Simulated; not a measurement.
Pa4+, 87 electrons, occupied as [Xe] 4f14 5d10 5f1 6s1.75 6p6 6f0.25 (fractional occupations, a model configuration).

Calculated with a radial shooting solver on a logarithmic mesh with Libxc functionals: Dirac Kohn-Sham, LDA (Slater exchange, Perdew-Wang correlation), spin-unpolarised, spherical densities, finite nucleus; open shells are shared between the two j in proportion to 2j + 1; Fermi nuclear charge, rms radius 5.6995 fm.

Energy parts (hartree):
total: -27269.5599
kinetic: 33149.2607
electron-nucleus: -70037.7598
Hartree: 10072.6266
exchange-correlation: -453.6873

Orbitals (lengths in bohr, moments of r in powers of bohr; <r^-3> diverges for s and p1/2; r(max) is where P^2 peaks; r(90%) holds 90 % of the orbital's charge):
orbital      occ.  eigenvalue (hartree)  <r^-3>      <r>    r(max)  r(90%)  small-component weight
1s1/2           2             -4137.460       -  0.01389  0.008297  0.0257                1.24e-01
2s1/2           2             -770.8459       -  0.05754   0.04942  0.0909                2.92e-02
2p1/2           2             -744.0307       -  0.04662   0.03533  0.0788                2.93e-02
2p3/2           4             -610.9556   33930  0.05671   0.04414  0.0922                2.49e-02
3s1/2           2             -194.9370       -   0.1498    0.1394   0.221                9.99e-03
3p1/2           2             -182.5511       -   0.1407    0.1290   0.213                9.96e-03
3p3/2           4             -151.9871    8372   0.1589    0.1466   0.238                8.66e-03
3d3/2           4             -131.9337    1489   0.1370    0.1127   0.213                8.55e-03
3d5/2           6             -125.6896    1153   0.1424    0.1174   0.220                8.23e-03
4s1/2           2             -50.35847       -   0.3260    0.3104   0.467                3.61e-03
4p1/2           2             -44.76629       -   0.3243    0.3062   0.471                3.52e-03
4p3/2           4             -36.83281    2194   0.3608    0.3406   0.521                3.01e-03
4d3/2           4             -27.80346   365.1   0.3580    0.3284   0.531                2.80e-03
4d5/2           6             -26.33901   275.2   0.3690    0.3384   0.546                2.68e-03
4f5/2           6             -14.47218   67.30   0.3596    0.2883   0.559                2.34e-03
4f7/2           8             -14.09452   63.07   0.3651    0.2927   0.567                2.29e-03
5s1/2           2             -12.24278       -   0.6822    0.6470   0.964                1.15e-03
5p1/2           2             -10.08029       -   0.7103    0.6663    1.01                1.06e-03
5p3/2           4              -8.21639   513.7   0.7895    0.7385    1.12                8.88e-04
5d3/2           4              -5.02997   70.17   0.8871    0.8014    1.29                7.00e-04
5d5/2           6              -4.75328   52.21   0.9150    0.8254    1.33                6.63e-04
5f5/2    0.428571              -1.47923   6.009    1.362     1.074    2.13                3.13e-04
5f7/2    0.571429              -1.44717   5.544    1.387     1.092    2.17                3.02e-04
6s1/2        1.75              -3.04874       -    1.475     1.370    2.08                2.95e-04
6p1/2           2              -2.39814       -    1.623     1.486    2.31                2.44e-04
6p3/2           4              -2.05316   94.07    1.812     1.661    2.57                1.99e-04
6d3/2           0              -1.24937   9.548    2.328     2.083    3.36                1.21e-04
6d5/2           0              -1.21176   7.153    2.395     2.146    3.45                1.16e-04
6f5/2    0.107143              -0.59522  0.7579    4.097     3.756    5.92                4.97e-05
6f7/2    0.142857              -0.59111  0.7221    4.134     3.800    5.97                4.93e-05
7s1/2           0              -1.13323       -    3.075     2.920    4.30                8.16e-05

The highest occupied level is 6f7/2 at -16.085 eV. The configuration is held as typed, so some empty levels lie below it. The density falls to 0.001 e/bohr^3 at r = 3.64 bohr.

Timing: the run behind this took 0.21 s of wall time on one thread of Arm Neoverse V2. The host was shared with other jobs, which can slow a run.
